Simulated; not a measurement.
`N[Si]1(Cl)CN1` + H₂ → `Cl[SiH]1CN1` + NH₃ at 400 K and 1 bar (hydrogenolysis of the Si–N bond).

Isolated molecules relaxed with PBE0-D4/def2-TZVP; ΔE leaves out vibrations. CCSD(T)/CBS is the MP2 limit (def2-TZVPP, def2-QZVPP) plus CCSD(T) − MP2 in def2-TZVPP, frozen cores. This one scheme is used for every species. Each species was taken in one conformer, which may not be the lowest.

| species | CCSD(T)/CBS energy (Eh) | H − E (kJ/mol) | S (J/(mol·K)) |
| --- | --- | --- | --- |
| `N[Si]1(Cl)CN1` | -899.38484 | 218.2 | 374.1 |
| H₂ | -1.17544 | 38.0 | 139.0 |
| `Cl[SiH]1CN1` | -844.03308 | 163.1 | 328.6 |
| NH₃ | -56.50880 | 104.2 | 203.1 |

H − E and S are ideal-gas, rigid-rotor, harmonic terms from PBE0-D4/def2-TZVP, for one conformer and one mirror image of each species. For small species the MP2-based limit differs from directly extrapolated CCSD(T) by up to some mEh (0.8 for H₂); such offsets cancel only in part. 1 Eh = 2625.50 kJ/mol, R = 8.31446 J/(mol·K).

Task: By hand: ΔE, ΔH, ΔS and ΔG.

Result: ΔE = (-844.03308) + (-56.50880) − (-899.38484) − (-1.17544) = 0.01840 Eh = 48.3 kJ/mol. Δ(H − E) = 163.1 + 104.2 − 218.2 − 38.0 = 11.1, so ΔH = 59.4 kJ/mol. ΔS = 328.6 + 203.1 − 374.1 − 139.0 = 18.6 J/(mol·K). ΔG = 59.4 − 400 × (18.6)/1000 = 52.0 kJ/mol.

Task: By hand: the equilibrium constant, and the temperature at which ΔG would vanish if ΔH and ΔS stayed fixed.

Result: log₁₀ K = −ΔG/(RT ln 10) = -6.8. ΔG = 0 at ΔH/ΔS = 3194 K, far beyond where these terms or the molecules hold.

ΔH outweighs TΔS. A doubt of 5 kJ/mol in ΔE shifts log₁₀ K by 0.7 here. Other conformers and mirror images would add mixing entropy, several J/(mol·K) or more a flexible species. These are equilibria of isolated gas molecules and say nothing of rates. Largest T1 diagnostic: 0.011 (customary marks: 0.02 for closed shells, 0.045 for open ones).

Wall times of runs on species here (2 to 10 atoms): PBE0-D4/def2-TZVPP single point (4 runs), 0.05 to 4.7 s each; PBE0-D4/def2-TZVP relaxation (4 runs), 0.15 s to 2 min each; MP2/def2-QZVPP single point (2 runs), 20 to 21 s each; PBE0-D4/def2-TZVP vibrational analysis (4 runs), 0.15 s to 2.9 min each. They ran on 2 to 4 threads of AMD EPYC 7R13 or Intel Xeon Platinum 8259CL (where recorded). Some hosts were shared with other jobs. The program was a development build.
